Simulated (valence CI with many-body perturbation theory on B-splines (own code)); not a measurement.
# Lr79+: key properties

Computed by configuration interaction combined with many-body perturbation theory (CI+MBPT): six valence electrons over a frozen Dirac-Fock core [Ar], a basis of 7 s, 7 p, 8 d, 6 f, 4 g, 1 h functions for each j, with the one-electron correlation potential Σ1, the two-electron term Σ2, the three-electron term Σ3, Breit, model QED; selected CI, second order for the rest, scaled by the run's own slope (own B-spline code, finite nucleus).

No measured spectrum was set against this ion. As an estimate, large intervals hold to a few tenths of a per cent, small ones and those within an open d or f shell to about a per cent. Among the levels kept, up to 400 cm⁻¹ of a level comes from second order outside the variational space, and about a tenth of that is noise between levels of different J, which matters for small intervals. Only levels of the ground parity were solved; by the run's estimate the other parity begins above the list, which can be wrong where configurations are misplaced.

Levels are named by their leading jj configuration (3d3/2^4 stands for four electrons in 3d with j = 3/2), which in mixed levels can hold well under half, so a name can repeat and another be missing.

Rates and lifetimes use the calculated energies. Strong lines usually hold to 10 to 20 %, long lifetimes can be off by a factor of two.

Problem. What is the ground level?

Solution. (3d3/2^4 3d5/2^2) J=4, composition 43 % 3d6 3F + 22 % 3d6 5D + 17 % 3d6 1G, g = 1.190.

Problem. What is the ionisation energy?

Solution. 10724 eV; NIST lists 10720 ± 140 eV (theoretical).

Problem. How well does LS coupling describe the low levels?

Solution. Among the lowest 15 levels the leading LS term, summed over configurations, holds 50 % on average. For single configurations the figures are 50 % in LS and 100 % in jj coupling. Terms mix most in the J = 2 level at 27.650 Ry, where the leading one holds 32 %.

Problem. Name the longest-lived excited levels whose lifetime is computed, and their main decay.

Solution. (3d3/2^4 3d5/2^2) J=2 at 1.019 Ry lives 10.7 s, mostly by E2 to (3d3/2^4 3d5/2^2) J=4; (3d3/2^4 3d5/2^2) J=0 at 3.430 Ry lives 36.9 ms, mostly by E2 to (3d3/2^4 3d5/2^2) J=2; (3d3/2^3 3d5/2^3) J=6 at 24.450 Ry lives 40.5 μs, mostly by E2 to (3d3/2^4 3d5/2^2) J=4.

The run behind this took 3.9 min (wall time) on one thread of Intel Xeon at 2.3 GHz. The host was shared, so the time is rough.
